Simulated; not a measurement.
Species: the curium ion Cm3.2+. Configuration: [Rn] 5f(up 6.8, down 0) (fractional occupations, a model configuration).

All-electron calculation, scalar-relativistic Kohn-Sham, PBE, spin-polarised, spherical densities, finite nucleus; Fermi nuclear charge, rms radius 5.8153 fm. Program: a radial shooting solver on a logarithmic mesh with Libxc functionals.

Energy parts (hartree):
part                       energy
total                 -31197.8338
kinetic                37331.2661
electron-nucleus      -79457.9152
Hartree                11438.0134
exchange-correlation    -509.1980

Orbitals (lengths in bohr, moments of r in powers of bohr; r(90%) holds 90 % of the orbital's charge):
1s up: occ. 1; eigenvalue (hartree) -4730.714; <r^2> 0.0002317; <1/r> 132.6; <r> 0.01280; r(90%) 0.0238
1s down: occ. 1; eigenvalue (hartree) -4730.714; <r^2> 0.0002317; <1/r> 132.6; <r> 0.01280; r(90%) 0.0238
2s up: occ. 1; eigenvalue (hartree) -900.2345; <r^2> 0.003441; <1/r> 31.29; <r> 0.05371; r(90%) 0.0841
2s down: occ. 1; eigenvalue (hartree) -900.2337; <r^2> 0.003441; <1/r> 31.29; <r> 0.05371; r(90%) 0.0841
2p up: occ. 3; eigenvalue (hartree) -736.9281; <r^2> 0.003149; <1/r> 25.51; <r> 0.05065; r(90%) 0.0830
2p down: occ. 3; eigenvalue (hartree) -736.9273; <r^2> 0.003149; <1/r> 25.51; <r> 0.05065; r(90%) 0.0830
3s up: occ. 1; eigenvalue (hartree) -231.2769; <r^2> 0.02205; <1/r> 11.49; <r> 0.1387; r(90%) 0.204
3s down: occ. 1; eigenvalue (hartree) -231.2465; <r^2> 0.02205; <1/r> 11.49; <r> 0.1387; r(90%) 0.204
3p up: occ. 3; eigenvalue (hartree) -186.3833; <r^2> 0.02404; <1/r> 9.879; <r> 0.1439; r(90%) 0.215
3p down: occ. 3; eigenvalue (hartree) -186.3514; <r^2> 0.02404; <1/r> 9.880; <r> 0.1439; r(90%) 0.215
3d up: occ. 5; eigenvalue (hartree) -149.8427; <r^2> 0.02010; <1/r> 9.118; <r> 0.1312; r(90%) 0.203
3d down: occ. 5; eigenvalue (hartree) -149.8177; <r^2> 0.02009; <1/r> 9.118; <r> 0.1312; r(90%) 0.203
4s up: occ. 1; eigenvalue (hartree) -61.22695; <r^2> 0.1008; <1/r> 5.030; <r> 0.2989; r(90%) 0.427
4s down: occ. 1; eigenvalue (hartree) -61.20765; <r^2> 0.1008; <1/r> 5.029; <r> 0.2989; r(90%) 0.427
4p up: occ. 3; eigenvalue (hartree) -46.57850; <r^2> 0.1189; <1/r> 4.377; <r> 0.3237; r(90%) 0.467
4p down: occ. 3; eigenvalue (hartree) -46.56261; <r^2> 0.1189; <1/r> 4.376; <r> 0.3237; r(90%) 0.467
4d up: occ. 5; eigenvalue (hartree) -32.68293; <r^2> 0.1291; <1/r> 3.952; <r> 0.3351; r(90%) 0.495
4d down: occ. 5; eigenvalue (hartree) -32.66524; <r^2> 0.1290; <1/r> 3.952; <r> 0.3351; r(90%) 0.495
4f up: occ. 7; eigenvalue (hartree) -18.28438; <r^2> 0.1250; <1/r> 3.613; <r> 0.3275; r(90%) 0.505
4f down: occ. 7; eigenvalue (hartree) -18.25560; <r^2> 0.1249; <1/r> 3.613; <r> 0.3274; r(90%) 0.504
5s up: occ. 1; eigenvalue (hartree) -14.75349; <r^2> 0.4215; <1/r> 2.298; <r> 0.6142; r(90%) 0.866
5s down: occ. 1; eigenvalue (hartree) -14.65768; <r^2> 0.4192; <1/r> 2.306; <r> 0.6125; r(90%) 0.863
5p up: occ. 3; eigenvalue (hartree) -10.13964; <r^2> 0.5392; <1/r> 1.970; <r> 0.6933; r(90%) 0.985
5p down: occ. 3; eigenvalue (hartree) -10.01449; <r^2> 0.5357; <1/r> 1.979; <r> 0.6910; r(90%) 0.981
5d up: occ. 5; eigenvalue (hartree) -5.50373; <r^2> 0.7359; <1/r> 1.648; <r> 0.8054; r(90%) 1.17
5d down: occ. 5; eigenvalue (hartree) -5.35287; <r^2> 0.7317; <1/r> 1.656; <r> 0.8027; r(90%) 1.17
5f up: occ. 6.8; eigenvalue (hartree) -1.29530; <r^2> 1.661; <1/r> 1.119; <r> 1.177; r(90%) 1.86
5f down: occ. 0; eigenvalue (hartree) -1.14464; <r^2> 1.779; <1/r> 1.099; <r> 1.210; r(90%) 1.94
6s up: occ. 1; eigenvalue (hartree) -3.09718; <r^2> 1.979; <1/r> 0.9939; <r> 1.332; r(90%) 1.89
6s down: occ. 1; eigenvalue (hartree) -2.95548; <r^2> 2.023; <1/r> 0.9810; <r> 1.347; r(90%) 1.91
6p up: occ. 3; eigenvalue (hartree) -1.96265; <r^2> 2.973; <1/r> 0.7931; <r> 1.629; r(90%) 2.33
6p down: occ. 3; eigenvalue (hartree) -1.85837; <r^2> 3.090; <1/r> 0.7749; <r> 1.661; r(90%) 2.38

The highest occupied level is 5f up at -35.247 eV. The spin density at the nucleus is -20.96 e/bohr^3 (1s 0.07, 2s -3.08, 3s -23.88, 4s 22.93, 5s -90.77, 6s 73.78).

The calculation behind this took 0.43 s of wall time on one thread (processor not recorded).
